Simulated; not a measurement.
Results of a calculation; reference values are marked as such.
Isoelectronic series with 16 electrons, each ion in its NIST ground configuration. Level of theory: Dirac Kohn-Sham, PBE, spin-unpolarised, spherical densities, point nucleus; open shells are shared between the two j in proportion to 2j + 1 (a radial shooting solver on a logarithmic mesh with Libxc functionals). Total energies (hartree) and mean radii <r> (bohr) (* marks an orbital that is empty in some or all of the ions):

ion    configuration  E (hartree)  4s1/2*  3d5/2*   3d3/2*   3p3/2    3p1/2   3s1/2
Ac73+   [Ne] 3s2 3p4  -19099.7118  0.2725  0.1315   0.1271  0.1494   0.1350  0.1447
U76+    [Ne] 3s2 3p4  -20648.0211  0.2603  0.1266   0.1220  0.1436   0.1286  0.1380
Am79+   [Ne] 3s2 3p4  -22286.1113  0.2488  0.1220   0.1173  0.1382   0.1225  0.1317
Cf82+   [Ne] 3s2 3p4  -24020.9600  0.2380  0.1177   0.1129  0.1331   0.1167  0.1257
Md85+   [Ne] 3s2 3p4  -25860.8852  0.2278  0.1137   0.1087  0.1284   0.1113  0.1199
Rf88+   [Ne] 3s2 3p4  -27815.9369  0.2180  0.1099   0.1048  0.1239   0.1060  0.1145
Bh91+   [Ne] 3s2 3p4  -29898.4510  0.2087  0.1064   0.1011  0.1197   0.1010  0.1092
Ds94+   [Ne] 3s2 3p4  -32123.8579  0.1997  0.1031  0.09765  0.1158  0.09614  0.1042

Cost: 8 timed runs behind this took 0.09 to 0.13 s of wall time each (median 0.11 s), on one thread (processor not recorded).
